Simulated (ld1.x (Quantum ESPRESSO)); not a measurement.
# Building the PAW potential for strontium (PBE, scalar-relativistic).

```
Element                 : Sr
Generator               : ld1.x (Quantum ESPRESSO) 7.5
Type                    : PAW
Functional              : PBE
Relativity              : scalar-relativistic
Frozen core             : [Ar] 3d10 4s2
Valence charge          : 8
Reference configuration : 4p6 4d0 5s1 5p0 (charge +1)
Partial waves           : 5s (bound): rcut 2.25, rcutus 2.50 bohr; 5s channel at 0.05 Ry: rcut 2.25, rcutus 2.50 bohr; 4p (bound): rcut 2.15, rcutus 2.25 bohr; 5p (bound, empty): rcut 2.15, rcutus 2.25 bohr; 4d (bound, empty): rcut 2.20, rcutus 2.75 bohr; 4d channel at 1.5 Ry: rcut 2.20, rcutus 2.75 bohr
Local potential         : all-electron potential smoothed inside 2.55 bohr (lloc = -1)
Core correction         : Bessel-smoothed model core inside 1.25 bohr
Augmentation charge     : PSQ, inside the norm-conserving radii
```

All-electron outer shells of the reference configuration (PBE, scalar-relativistic, ld1.x):

```tsv
shell	level (eV)	outermost node (bohr)	outermost maximum (bohr)
4s	-47.23	0.59	1.19
4p	-29.11	0.61	1.33
5s	-8.35	1.64	3.45
4d	-6.79	0.65	1.99
5p	-5.42	1.92	4.26
```

Problem. Is a potential produced?

Solution. No. ld1.x (Quantum ESPRESSO) 7.5 stopped with "new_paw_hamiltonian: negative rho": the spherical valence density built from the smooth waves and the augmentation charge turned negative at some radius.

Time and hardware: the run behind this lasted 0.18 s of wall time on one thread (processor not recorded).
